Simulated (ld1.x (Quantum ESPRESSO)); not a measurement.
Building the ultrasoft potential for rubidium (LDA (PZ), scalar-relativistic).

The input file (ld1.x (Quantum ESPRESSO) 7.5):

```
&input
   title='Rb', zed=37., rel=1, dft='PZ', iswitch=3,
   config='[Kr] 4d-2 5s1 5p0',
   nld=3, rlderiv=4.75, eminld=-2.0, emaxld=5.0, deld=0.02
 /
 &inputp
   pseudotype=3, tm=.true., lloc=-1, rcloc=3.75,
   nlcc=.false.,
   which_augfun='PSQ', rmatch_augfun_nc=.true.,
   file_pseudopw='Rb.UPF', file_wfcaegen='ae.wfc', file_wfcncgen='nc.wfc', file_beta='beta', file_chi='chi', file_wfcusgen='us.wfc'
 /
6
5S  1  0   1.00   0.00  2.60  3.15  0.0
5S  1  0   0.00   4.80  2.60  3.15  0.0
5P  2  1   0.00   0.00  2.75  3.65  0.0
5P  2  1   0.00   0.85  2.75  3.65  0.0
4D  3  2  -2.00   0.10  3.65  4.40  0.0
4D  3  2  -2.00   1.55  3.65  4.40  0.0
 &test
   configts(1)='5s1 5p0'
 /
```

Command:

```bash
ld1.x < Rb.in > Rb.out
```

Output (shortened: banner, matrices, multipoles, cross overlaps and the repeated all-electron block are left out):

```
[... start of the log left out ...]
     ------------------------ End of All-electron run ------------------------

     --------------------- Generating US pseudopotential ---------------------

      Generating local potential from pseudized AE potential:
      Matching radius rcloc =   3.7500

      Local pseudo, rcloc= 3.721 Estimated cut-off energy=     1.74 Ry
      Wfc-us  5S rcutus= 3.124  Estimated cut-off energy=    12.16 Ry
      Wfc-us  5S rcutus= 3.124  Estimated cut-off energy=    11.64 Ry
      Wfc-us  5P rcutus= 3.629  Estimated cut-off energy=    12.60 Ry
      Wfc-us  5P rcutus= 3.629  Estimated cut-off energy=     6.22 Ry
      Wfc-us  4D rcutus= 4.433  Estimated cut-off energy=     5.87 Ry
      Wfc-us  4D rcutus= 4.433  Estimated cut-off energy=     6.56 Ry

      Problem with multipole  6  2:  6  2 l3=  4     -0.0000109

     Q pseudized with Bessel functions
     Expected ecutrho=      56.0323 due to l1=  1   l2=  2

       Warning: n=1, l=0 expected 0 nodes, found 1
       Setting wfc to zero for this iteration
       (This warning will only be printed once per wavefunction)

       Zero norm: self consistency problem; state:  1 (l=  0, j=0.0)

     ------------------- End of pseudopotential generation -------------------

     Computing logarithmic derivative in   4.74861

 %%%%%%%%%%%%%%%%%%%%%%%%%%%%%%%%%%%%%%%%%%%%%%%%%%%%%%%%%%%%%%%%%%%%%%%%%%%%%%
     Error in routine chargeps (1):
     negative rho
 %%%%%%%%%%%%%%%%%%%%%%%%%%%%%%%%%%%%%%%%%%%%%%%%%%%%%%%%%%%%%%%%%%%%%%%%%%%%%%

     stopping ...
```

The run stopped because the pseudo-density turned negative during the self-consistent test, most likely because a state had been found with a wrong node count and its wave set to zero before.

The run took about 0.37 s on one core of a shared server CPU.
